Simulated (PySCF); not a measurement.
C4H11GaS: core ionisation energies

Compound: Ga(THT)H3, C4H11GaS.
Cartesian coordinates in Å at the PBE0-D3(BJ)/def2-SVP level; atoms count from 1:
```xyz
17
C4H11GaS angstrom
Ga     0.823    1.271   -2.187
S      0.684    1.162    0.309
C      1.204   -0.571    0.626
C     -0.005   -1.260    1.243
C     -1.234   -0.707    0.532
C     -1.101    0.809    0.552
H      2.084   -0.552    1.282
H      1.488   -1.021   -0.337
H      0.078   -2.354    1.142
H     -0.058   -1.033    2.321
H     -1.249   -1.056   -0.513
H     -2.173   -1.025    1.009
H     -1.664    1.312   -0.247
H     -1.394    1.241    1.520
H      2.395    1.180   -2.319
H      0.095    2.656   -2.395
H     -0.005   -0.052   -2.479
```

Method used: delta-SCF UKS SCAN, pcX-2 on the ionised atom, pcseg-1 elsewhere, spin-free X2C (PySCF 2.14.0). Vertical ΔSCF values, vacuum level as zero.

Q: What binding energy does each computed site have?

A: 
| atom(s) | bonded to | level | binding energy (eV) | above the level's lowest (eV) | count |
| --- | --- | --- | --- | --- | --- |
| C4/C5 | 2 C and 2 H | C 1s | 291.39 | 0.00 | 2 |
| C3/C6 | S, C and 2 H | C 1s | 291.62 | +0.23 | 2 |
| S2 | 2 C and Ga | S 1s | 2477.66 | 0.00 | 1 |

The 2 C 1s values lie within 0.23 eV of each other; Gaussian lines of 0.5 eV full width would blend them into one maximum.

Q: Which photon energy gives electrons from S 1s of S2 a kinetic energy of 200 eV, and what is their de Broglie wavelength?

A: hν = 2477.66 + 200 = 2677.66 eV, recoil neglected; λ = 12.264 Å/√(E/eV) = 0.87 Å.

Q: Give the binding energy of S 1s of S2 in hartree and in kJ/mol.

A: 2477.66 eV = 91.0523 Eh = 239058 kJ/mol.

One atom of each set of topologically equivalent atoms was ionised and stands for the set; in this conformer not all members are related by symmetry, and their own values weren't computed. Not every level is listed. No level of gallium is listed. Isolated species at its PBE0-D3(BJ)/def2-SVP geometry (one conformer only).

Time and hardware: the PySCF run behind this (17 atoms in its input) took 47 s of wall time on one thread of Arm Neoverse V1, with a peak memory of 0.72 GiB. The host was shared with other jobs.
